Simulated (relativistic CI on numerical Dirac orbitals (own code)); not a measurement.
## Sensitivity of the levels of Ts⁵⁺ to α and to the nuclear radius

Method of calculation: Dirac-Coulomb-Breit CI, separate exchange-only KLI orbitals for each configuration, valence Slater integrals scaled by 0.85, P86 correlation energy added to each configuration, derivatives by finite differences, QED left out (own radial code, finite nucleus).

CI space (outside the closed core [Rn] 5f14): 6d10 7s2, 6d10 7s 7p, 6d10 7s 7d, 6d9 7s2 6f, 6d9 7s2 7p, 6d10 7s 7f, 6d10 7p2, 6d9 6f 7p2, 6d9 7p3. Double excitations out of closed p, d and f shells are left out; levels of such configurations are missing from the list, as are those of other unlisted configurations, and high levels can miss mixing partners.

With x = (α/α₀)² − 1 an excitation energy changes as ω = ω₀ + qx; K = 2q/ω₀ is the relative enhancement. Terms are leading LS components, so labels can repeat. The field-shift factor is F = δν/δ⟨r²⟩ for the transition from the lowest level.

Lowest level 6d10 7s2 1S_0.

| Level | ω₀ (cm⁻¹) | q (cm⁻¹) | K | F (GHz/fm²) |
| --- | --- | --- | --- | --- |
| 6d10 7s 7p 3P°_0 | 92875 | 64430 | 1.39 | -2360 |
| 6d10 7s 7p 3P°_1 | 101928 | 67560 | 1.33 | -2350 |
| 6d9 7s2 7p 3P°_2 | 161354 | -293800 | -3.64 | 888 |
| 6d9 7s2 7p 3F°_3 | 165671 | -307100 | -3.71 | 987 |
| 6d10 7s 7p 3P°_2 | 200756 | 266200 | 2.65 | -2890 |
| 6d9 7s2 7p 3F°_2 | 210590 | -263700 | -2.5 | 1050 |
| 6d10 7s 7p 1P°_1 | 210621 | 167500 | 1.59 | -2190 |
| 6d9 7s2 7p 3D°_1 | 223197 | -141800 | -1.27 | 327 |
| 6d10 7p2 3P_0 | 235619 | 145700 | 1.24 | -4730 |
| 6d9 7s2 7p 3F°_4 | 268839 | -79590 | -0.592 | 280 |
| 6d9 7s2 7p 1D°_2 | 272292 | -77930 | -0.572 | 264 |
| 6d9 7s2 7p 1P°_1 | 274569 | -74120 | -0.54 | 257 |
| 6d9 7s2 7p 3D°_3 | 275969 | -78990 | -0.572 | 281 |
| 6d9 7s2 7p 3P°_0 | 313472 | -43740 | -0.279 | 396 |
| 6d9 7s2 7p 3F°_3 | 319452 | -43980 | -0.275 | 403 |
| 6d9 7s2 7p 3D°_1 | 319764 | -44150 | -0.276 | 399 |
| 6d10 7p2 1D_2 | 322842 | 345100 | 2.14 | -4430 |
| 6d9 7s2 7p 3D°_2 | 323240 | -44040 | -0.272 | 404 |
| 6d10 7p2 3P_1 | 326650 | 347300 | 2.13 | -4830 |
| 6d10 7s 7d 3D_1 | 330624 | 318100 | 1.92 | -3530 |
| 6d10 7s 7d 3D_2 | 331594 | 300900 | 1.81 | -3030 |
| 6d10 7s 7d 3D_3 | 338557 | 307700 | 1.82 | -2930 |
| 6d10 7s 7d 1D_2 | 349233 | 322500 | 1.85 | -3800 |

At this charge configurations can still be misplaced by up to about 7 % of their energy. Levels and lines within the n = 5 or 6 shells can be off by up to 10 % or somewhat more, and those that change n by about 2 %, since core polarisation is missing.
